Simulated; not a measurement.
Reaction (cleavage of the Ge–Si bond): `CS[SiH2][GeH3]` + `C[SiH2]N` → `C[SiH2][NH][GeH3]` + `CS[SiH3]`

Calculated with an electronic-structure code (gas phase, PBE0-D4/def2-TZVP geometries, no zero-point term in ΔE). CCSD(T)/CBS adds triple-zeta CCSD(T) − MP2 to the extrapolated MP2 energy (def2 sets, frozen cores). DFT in def2-TZVPP. B3LYP here is the variant with VWN-RPA as its local correlation; programs differ in this. HSE06 is defined as in plane-wave codes. For Ge outer-core shells are correlated without core-valence functions, which leaves a few kJ/mol of doubt a bond. Scalar relativity is left out up to krypton. One conformer a species, not always the lowest.

```tsv
level	ΔE (kcal/mol)	difference from CCSD(T)/CBS
LDA (SPW92)	6.0	3.8
BLYP-D4	3.3	1.1
r2SCAN-D4	3.7	1.5
B97M-V	2.6	0.4
B3LYP-D4	2.8	0.6
r2SCANh-D4	3.6	1.4
r2SCAN0-D4	3.3	1.1
HSE06-D4	4.8	2.6
BHLYP-D4	1.4	-0.8
CAM-B3LYP-D4	1.6	-0.6
ωB97X-V	1.7	-0.5
ωB97M-V	2.0	-0.2
B2PLYP	1.4	-0.8
PBE-QIDH	2.2	0.0
PBE	5.7	3.5
revPBE	5.5	3.3
BLYP	3.3	1.1
PBE0	4.6	2.4
B3LYP	2.6	0.4
r2SCANh	3.5	1.3
r2SCAN0	3.3	1.1
BHLYP	0.9	-1.3
CAM-B3LYP	1.4	-0.8
LC-ωPBE	2.8	0.6
RPA@PBE/def2-TZVPP	-0.3	-2.5
HF/def2-SVP	-3.1	-5.3
MP2/def2-SVP	-1.8	-4.0
CCSD/def2-SVP	-1.3	-3.5
CCSD(T)/def2-SVP	-1.2	-3.4
HF/def2-TZVPP	-2.3	-4.5
MP2/def2-TZVPP	0.2	-2.0
SCS-MP2/def2-TZVPP	-1.0	-3.2
CCSD/def2-TZVPP	0.6	-1.6
CCSD(T)/def2-TZVPP	0.9	-1.3
HF/def2-QZVPP	-2.5	-4.7
MP2/def2-QZVPP	0.9	-1.3
SCS-MP2/def2-QZVPP	-0.4	-2.6
HF/CBS(def2)	-2.6	-4.8
MP2/CBS(def2)	1.5	-0.7
CCSD/CBS(def2)	1.9	-0.3
CCSD(T)/CBS	2.2	0
```

Q: What do rigid-rotor, harmonic-oscillator terms from PBE0-D4/def2-TZVP frequencies (298.15 K, 1 bar) make of the CCSD(T)/CBS value? (Best estimate.)

A: Computed: ΔZPE = -1.1 kcal/mol, ΔH = +0.7 kcal/mol, ΔS = 1 J/(mol·K), ΔG = +0.7 kcal/mol. Modes under 50 cm⁻¹ make the entropy rough.

Largest T1 diagnostic among the species: 0.012.

In def2-TZVPP, CCSD(T) changes the Hartree–Fock value by +3.2 kcal/mol (the triples alone add +0.3 kcal/mol) and MP2 changes it by +2.5 kcal/mol. From PBE to PBE0 (25 % exact exchange), in def2-TZVPP and without D4, ΔE moves by −1.1 kcal/mol.

CCSD(T)/CBS has its own doubt, a few kJ/mol and more with outer-core shells, so smaller differences from it don't rank the levels.

Wall-clock times of runs on species here (9 to 13 atoms): BLYP-D4/def2-TZVPP single point (4 runs), 1 to 2.4 s each; BHLYP-D4/def2-TZVPP single point (4 runs), 1.2 to 4 s each; r2SCAN0-D4/def2-TZVPP single point (4 runs), 2.2 to 6.5 s each; wB97X-V/def2-TZVPP single point (4 runs), 3.5 to 9 s each; MP2/def2-QZVPP single point (4 runs), 6.5 to 28 s each; PBE0-D4/def2-TZVP vibrational analysis (4 runs), 39 s to 2.9 min each. They ran on 2 to 4 threads of Arm Neoverse V2 or Intel Xeon 6975P-C (where recorded). Some hosts were shared, so the times are rough. The program was a development build.
